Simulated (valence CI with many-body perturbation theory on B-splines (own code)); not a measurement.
# Lr I: key properties

Method: valence CI with perturbative core correlation (CI+MBPT): three valence electrons over a frozen Dirac-Fock core [Rn] 5f14, a basis of 9 s, 9 p, 10 d, 8 f, 5 g, 3 h, 1 i functions for each j, with the one-electron correlation potential Σ1, the two-electron term Σ2, the three-electron term Σ3, Breit, model QED; selected CI, second order for the rest, scaled by the run's own slope (own B-spline code, finite nucleus).

For open d shells near neutrality this method errs by about 400 cm⁻¹ on average, and by 1,000 to 3,000 in the worst levels.

Names give the largest LS component (configuration and term), which can be under half, so a name can repeat, a term be missing and a line seem to break the LS rules; names also repeat where a configuration has a term twice.

Rates and lifetimes use the calculated energies. Strong lines usually hold to 10 to 20 %, long lifetimes can be off by a factor of two.

(1) What is the ground level?

(2) What are the static dipole polarisabilities of the lowest levels?

(3) How well does LS coupling describe the low levels?

(4) What is the ionisation energy?

(5) How is the term 2P° of the ground level split?

(6) Where does the other parity begin?

(7) Among levels below 4.132 eV, which E1 lines absorb most strongly from the ground level?

Answers

(1) 7s2 7p 2P°_1/2, composition 89 % 7s2 7p 2P° + 5 % 6d 7s 7p 2P°, g = 0.664.

(2) 7s2 7p 2P°_1/2 497 bohr³, of which the core gives 6.00. The recommended value for the atom is 320 ± 20 bohr³ (Schwerdtfeger and Nagle, table of static dipole polarizabilities (2023 update)).

(3) Among the lowest 20 levels the leading LS term, summed over configurations, holds 83 % on average. For single configurations the figures are 73 % in LS and 73 % in jj coupling. Terms mix most in the J = 5/2 level at 3.336 eV, where the leading one holds 38 %.

(4) 4.988 eV; NIST lists 4.96 ± 0.05 eV (measured).

(5) J = 1/2 at 0.0000, J = 3/2 at 1.074 eV.

(6) At 6d 7s2 2D_3/2, 0.0938 eV.

(7) to 7s2 7d 2D_3/2 at 349.3 nm, f = 0.225; to 6d2 7s 2D_3/2 at 317.6 nm, f = 0.142; to 7s2 8s 2S_1/2 at 484.5 nm, f = 0.120.

Cost: the calculation behind this took 3.4 min of wall time on one thread of Intel Xeon at 2.3 GHz. The host was shared, so the time is rough.
